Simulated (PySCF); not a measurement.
Compound: C2H4Br2OSi.
InChI=1S/C2H4Br2OSi/c3-1-2-5-6-4/h1-2H,6H2/b2-1-

Torsions of this conformer, `[Br:1]/[CH:2]=[CH:3]\[O:4][SiH2:5][Br:6]`: C2–C3–O4–Si5 1°, C3–O4–Si5–Br6 178°.

The closed-shell ground state was solved at several levels (PySCF, density fitting, gas phase). The structure is a single PBE0-D3(BJ)/def2-SVP conformer in the gas phase; no vibrational or solvent corrections. The calculation is non-relativistic and has no spin–orbit coupling, an omission that weighs most on bromine.

| level | basis functions | HOMO (eV) | LUMO (eV) | gap (eV) | dipole (D) |
| --- | --- | --- | --- | --- | --- |
| BHandHLYP/pcSseg-1 | 177 | -8.06 | 1.04 | 9.10 | 1.84 |
| LDA/pcSseg-1 | 177 | -6.03 | -1.30 | 4.73 | 1.71 |
| B97-D/pcSseg-1 | 177 | -5.84 | -0.97 | 4.87 | 1.66 |
| OPBE/pcSseg-1 | 177 | -5.87 | -0.99 | 4.88 | 1.60 |
| CAM-B3LYP/pcSseg-1 | 177 | -8.31 | 1.09 | 9.40 | 1.77 |
| PBE/pcSseg-1 | 177 | -5.85 | -1.06 | 4.79 | 1.61 |
| PBE0/pcSseg-1 | 177 | -7.05 | -0.11 | 6.94 | 1.74 |
| HF/pcSseg-1 | 177 | -9.63 | 3.72 | 13.35 | 2.00 |

**Question.** Estimate the row for KT3/pcSseg-1, a basis of 177 functions; the other rows only guide the guess.

**Answer.** HOMO -5.88 eV, LUMO -1.04 eV, gap 4.84 eV, dipole 1.53 D.

**Question.** Over all these levels, which gives the widest orbital gap and which the narrowest?

**Answer.** HF/pcSseg-1 (Hartree–Fock, all exact exchange) has the widest, 13.35 eV, and LDA/pcSseg-1 (LDA) the narrowest, 4.73 eV. From the narrowest to the widest the HOMO moves by -3.60 eV and the LUMO by +5.02 eV.

**Question.** In the pcSseg-1 basis, how does the gap go with the fixed share of exact exchange?

**Answer.** LDA (0 %) 4.73 eV; PBE (0 %) 4.79 eV; KT3 (0 %) 4.84 eV; B97-D (0 %) 4.87 eV; OPBE (0 %) 4.88 eV; PBE0 (25 %) 6.94 eV; BHandHLYP (50 %) 9.10 eV; HF (100 %) 13.35 eV. Each rise in the share widens the gap here.

**Question.** How far do the dipole and the HOMO energy spread over the levels?

**Answer.** The dipole runs from 1.53 to 2.00 D (mean 1.72 D) and the HOMO from -9.63 to -5.84 eV.

Time and hardware: 9 timed runs behind this (inputs of 10 atoms) needed 15 to 33 s of wall time each (median 25 s), on one thread of Arm Neoverse V2. For example: HF/pcSseg-1 NMR shielding, 15 s; BHandHLYP/pcSseg-1 NMR shielding, 21 s; PBE0/pcSseg-1 NMR shielding, 22 s; OPBE/pcSseg-1 NMR shielding, 26 s; B97-D/pcSseg-1 NMR shielding, 26 s; CAM-B3LYP/pcSseg-1 NMR shielding, 33 s. The times give a sense of scale, and aren't a controlled comparison. The hosts were shared with other jobs.
